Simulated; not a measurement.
Pt4+, 74 electrons, occupied as [Kr] 4d10 4f14 5p6 5d6 6s2 (not the ground configuration). Method: scalar-relativistic Kohn-Sham, SCAN, spin-unpolarised, spherical densities, finite nucleus; meta-GGA in the generalised Kohn-Sham scheme; Fermi nuclear charge, rms radius 5.427 fm; computed with a radial shooting solver on a logarithmic mesh with Libxc functionals.

Normalised radial functions P(r) = r R(r), r in bohr:

```
   r/bohr * 4s (the largest magnitude, 1.85, reaches the edge; | marks zero)
 0.001576                             |   *
 0.001821                             |   *
 0.002119                             |   *
 0.002448                             |    *
 0.002849                             |    *
 0.003291                             |     *
 0.003831                             |     *
  0.00446                             |     *
 0.005151                             |      *
 0.005996                             |      *
 0.006925                             |      *
 0.008062                             |      *
 0.009385                             |      *
  0.01084                             |     *
  0.01262                             |    *
  0.01457                             |   *
  0.01696                             | *
  0.01975                             *
  0.02281                           * |
  0.02655                         *   |
  0.03067                      *      |
   0.0357                    *        |
  0.04123                   *         |
    0.048                  *          |
  0.05588                   *         |
  0.06453                      *      |
  0.07512                          *  |
  0.08676                             | *
    0.101                             |       *
   0.1176                             |            *
   0.1358                             |               *
   0.1581                             |              *
   0.1826                             |         *
   0.2125                             | *
   0.2455                     *       |
   0.2858            *                |
   0.3327     *                       |
   0.3842  *                          |
   0.4473    *                        |
   0.5165        *                    |
   0.6013               *             |
      0.7                    *        |
   0.8085                        *    |
   0.9412                           * |
    1.087                            *|
    1.265                             *
    1.473                             *
    1.701                             *
    1.981                             *
    2.287                             *
    2.663                             *
    3.075                             *
     3.58                             *
    4.168                             *
    4.813                             *
    5.603                             *
    6.471                             *
    7.534                             *
```

4s: eigenvalue -776.65 eV, 3 radial nodes at r = 0.0202, 0.0819, 0.219 bohr, <r> = 0.415 bohr, 90 % of the charge inside 0.594 bohr.

Cost: the calculation behind this needed 0.14 s of wall time on one thread (processor not recorded).
